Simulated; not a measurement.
Task: All-electron atom: Am4+ in [Rn] 5f5 (the NIST ground configuration). All-electron calculation, scalar-relativistic Kohn-Sham, PBE, spin-polarised, spherical densities, finite nucleus; open shells are filled with parallel spins first (spin-orbit coupling, left out, can overturn this in heavy ions); Fermi nuclear charge, rms radius 5.9048 fm. Program: a radial shooting solver on a logarithmic mesh with Libxc functionals. Some entries of the table are withheld. Estimate them.

| orbital | occ. | eigenvalue (hartree) | r(max) (bohr) |
|---|---|---|---|
| 1s down | 1 | -4609.992 | 0.007663 |
| 1s up | 1 | -4609.992 | 0.007663 |
| 2s up | 1 | -874.0896 | 0.04596 |
| 2s down | 1 | -874.0890 | 0.04596 |
| 2p up | 3 | -718.6128 | 0.03962 |
| 2p down | 3 | -718.6123 | 0.03962 |
| 3s up | 1 | -224.2227 | 0.1303 |
| 3s down | 1 | -224.2004 | 0.1303 |
| 3p up | 3 | -181.3736 | 0.1339 |
| 3p down | 3 | -181.3502 | 0.1338 |
| 3d up | 5 | -145.8873 | 0.1096 |
| 3d down | 5 | -145.8691 | 0.1096 |
| 4s up | 1 | -59.40538 | 0.2896 |
| 4s down | 1 | -59.39113 | 0.2897 |
| 4p up | 3 | -45.41622 | 0.3110 |
| 4p down | 3 | -45.40447 | 0.3111 |
| 4d up | 5 | -31.93055 | 0.3138 |
| 4d down | 5 | -31.91751 | 0.3138 |
| 4f up | 7 | -17.87535 | 0.2708 |
| 4f down | 7 | -17.85414 | 0.2709 |
| 5s up | 1 | -14.64172 | 0.5971 |
| 5s down | 1 | -14.57002 | 0.5963 |
| 5p up | 3 | -10.24922 | 0.6647 |
| 5p down | 3 | -10.15512 | 0.6634 |
| 5d up | 5 | -5.77220 | 0.7464 |
| 5d down | 5 | -5.65784 | 0.7441 |
| 6s up | 1 | (1) | (2) |
| 6s down | 1 | (3) | (4) |
| 6p up | 3 | -2.31493 | (5) |
| 6p down | 3 | -2.23467 | (6) |
| 5f up | 5 | -1.68947 | 0.9358 |
| 5f down | 0 | -1.57338 | 0.9339 |

Result: 
(1) 6s up eigenvalue (hartree): -3.43087
(2) 6s up r(max) (bohr): 1.249
(3) 6s down eigenvalue (hartree): -3.32293
(4) 6s down r(max) (bohr): 1.253
(5) 6p up r(max) (bohr): 1.478
(6) 6p down r(max) (bohr): 1.491

Cost: the calculation behind this took 0.29 s of wall time on one thread (processor not recorded).
